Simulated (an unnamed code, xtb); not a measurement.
## Isomers of CH8Si3 in order of energy

11 gas-phase structures of CH8Si3, found in a search over its isomers (lower ones may exist). Each was relaxed with GFN2-xTB; where two conformers were screened, the lower at r2SCAN-D4/def2-SVP is listed:

A. `C[SiH2][Si][SiH3]`, a singlet
B. `C1[SiH2][SiH2][SiH2]1`, a singlet
C. a singlet given by its coordinates
D. `[SiH3]C1[SiH2][SiH2]1`, a singlet
E. `C[Si][SiH2][SiH3]`, a singlet
F. `[SiH2]=C([SiH3])[SiH3]`, a singlet
G. `[SiH3]/C=[SiH]\[SiH3]`, a singlet
H. `[SiH][SiH2]C[SiH3]`, a singlet
I. `[SiH2]=C[SiH2][SiH3]`, a singlet
J. `[SiH3]C[Si][SiH3]`, a singlet
K. `[SiH]C([SiH3])[SiH3]`, a singlet

C (Å):

```xyz
12

C     0.6602    1.7720   -1.5748
Si   -2.7307    0.7262   -1.3209
Si   -1.1775    2.2011   -1.8575
Si    1.3669    0.4785   -2.7705
H    -4.1202    1.1984   -1.4361
H    -2.6900    0.2050    0.0578
H    -1.1833    2.8114   -3.2027
H     0.7892    1.4157   -0.5515
H     1.2544    2.6846   -1.6535
H     1.1892    0.9339   -4.1518
H     0.6433   -0.7802   -2.5749
H     2.7971    0.2781   -2.5182
```

Close contacts (Å): C1–Si3 1.91, C1–Si4 1.90, Si2–Si3 2.21, C1–H8 1.09, C1–H9 1.09, Si2–H5 1.47, Si2–H6 1.47, Si3–H7 1.48, Si4–H10 1.47, Si4–H11 1.46, Si4–H12 1.47.

Which do you expect lowest at r2SCAN-D4/def2-SVP, and how would the others follow?

Calculated order at r2SCAN-D4/def2-SVP: B (0.0), D (16.0), F (24.5), G (28.0), C (28.3), I (30.7), K (36.9), E (37.0), J (38.2), A (39.3), H (42.0) kcal/mol. Less than 1 kcal/mol parts G and C; K and E, so the order within those pairs means little.

Energies above the lowest of each column, in kcal/mol; the last columns are at PBE0-D3(BJ)/def2-SVP geometries and were run for some of them only (a dash: not run or not comparable):

```csv
structure,GFN2-xTB,HF/STO-3G,r2SCAN-D4/def2-SVP,PBE0-D3(BJ)/def2-SVP,CCSD(T)/def2-SVP + ΔMP2/def2-TZVPP
B,0.0,0.0,0.0,0.0,0.0
D,13.7,45.5,16.0,20.9,17.3
F,2.9,70.1,24.5,30.5,21.0
G,8.1,64.3,28.0,–,–
C,15.3,66.9,28.3,–,–
I,11.3,68.6,30.7,–,–
K,10.7,47.5,36.9,–,–
E,13.1,37.0,37.0,–,–
J,6.6,44.4,38.2,–,–
A,8.5,47.2,39.3,–,–
H,9.3,50.8,42.0,–,–
```

Every level run on B puts it lowest or level with the lowest. Some further structures that were screened fall inside this span and aren't listed. Flexible structures stand in one conformer each, not always the lowest. Frequencies (PBE0-D3(BJ)/def2-SVP) were run for B, D, F alone. ΔMP2 is the change of the MP2 energy from the smaller to the larger basis.

Over these structures GFN2-xTB departs from r2SCAN-D4/def2-SVP by 8.4 kcal/mol on average once a common shift is removed. The r2SCAN-D4/def2-SVP energy: about 2.2 s on a shared host (unnamed code).

Hardware for the timed runs behind this: 2 threads of Arm Neoverse V2. The machines were shared, and the unnamed code was a development build.
